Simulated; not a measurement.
**Two structures, one formula**

Two relaxed structures of CH$_{5}$BOSi, closed shell (PBE0-D4/def2-TZVP; forces vanish, vibrations not checked).

A:

B1  (-0.851, 0.510, -1.023)
O2  (0.470, 0.821, -1.042)
C3  (1.061, 0.157, 0.119)
Si4  (-0.624, -0.591, 0.657)
H5  (-1.593, 0.920, -1.864)
H6  (1.838, -0.529, -0.223)
H7  (1.514, 0.911, 0.766)
H8  (-0.687, -2.079, 0.634)
H9  (-1.128, -0.120, 1.977)
(Å)

B:

| atom | x (Å) | y (Å) | z (Å) |
| --- | --- | --- | --- |
| B1 | -0.4728 | 0.2340 | -0.6454 |
| O2 | -1.0799 | 0.9245 | -1.6178 |
| C3 | 0.8952 | 0.1534 | 0.0764 |
| Si4 | -0.4920 | -0.8188 | 0.9895 |
| H5 | -0.4802 | 1.5111 | -2.0934 |
| H6 | 1.5980 | -0.5719 | -0.3429 |
| H7 | 1.4158 | 1.0338 | 0.4516 |
| H8 | -0.2345 | -2.2765 | 1.0740 |
| H9 | -1.0105 | -0.2664 | 2.2658 |

Program: an electronic-structure code. Basis: def2-TZVPP. Cores are frozen in the correlated methods. B3LYP uses VWN-RPA correlation.

Question: Which structure is lower at CCSD(T), and by how much? (To be estimated.)

Answer: By the calculation: B, by 6.8 kJ/mol (electronic energy, against the other). By their contacts, A is CH₅BOSi ([BH]1[O][CH2][SiH2]1) and B is CH₅BOSi ([OH][B]1[CH2][SiH2]1).

Question: Do the other methods give the same order? (A judgement: the text doesn't fix the answer.)

Answer: By the calculation: Not all: HF gives the other order.

| method | E(B) − E(A) (kJ/mol) |
| --- | --- |
| PBE-D4 | -19.0 |
| r2SCAN-D4 | -21.1 |
| PBE0-D4 | -17.7 |
| B3LYP-D4 | -11.2 |
| wB97M-V | -12.2 |
| HF | 0.7 |
| MP2 | -13.5 |
| CCSD | -6.6 |
| CCSD(T) | -6.8 |

T1 diagnostic: at most 0.016.

Labels in which every atom is bracketed show which atoms are joined, not bond orders.

For scale, one of the runs: CCSD(T)/def2-TZVPP, 205 basis functions, launched by `dft run in.yaml --threads 2 --pin off --events-out ev --progress --plain --max-ram 4352MiB`. The run took 71 s on 2 CPU threads of an Arm Neoverse V1 (shared host), with 2.6 GiB of host memory at its peak.
